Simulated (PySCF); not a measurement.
BeCl, charge +1, singlet, at a GFN2-xTB geometry (such geometries of metal compounds can be far from the true shape).

Here is a job for PySCF.
```python
from pyscf import gto, scf, dft, solvent

mol = gto.Mole()
mol.atom = '''
    Be   -0.000000   -0.000000   -1.345504
    Cl    0.000000    0.000000    0.316589
'''
mol.basis = 'def2-svp'
mol.charge = 1
mol.spin = 0
mol.verbose = 4
mol.build()

mf = dft.RKS(mol)
mf.xc = 'm062x'
mf.kernel()
```

Q: What does this run give for the HOMO-LUMO gap, number of basis functions, Mulliken (on the basis functions themselves) charges in atom order, nuclear repulsion energy, total energy?

A: 
```
Property                                                                         Value
------------------------------------------------------------------  ------------------
HOMO-LUMO gap                                                                  7.61 eV
number of basis functions                                                           27
Mulliken (on the basis functions themselves) charges in atom order  Be1 0.91, Cl2 0.09
nuclear repulsion energy                                                    21.6498 Eh
total energy                                                            -474.446353 Ha
```
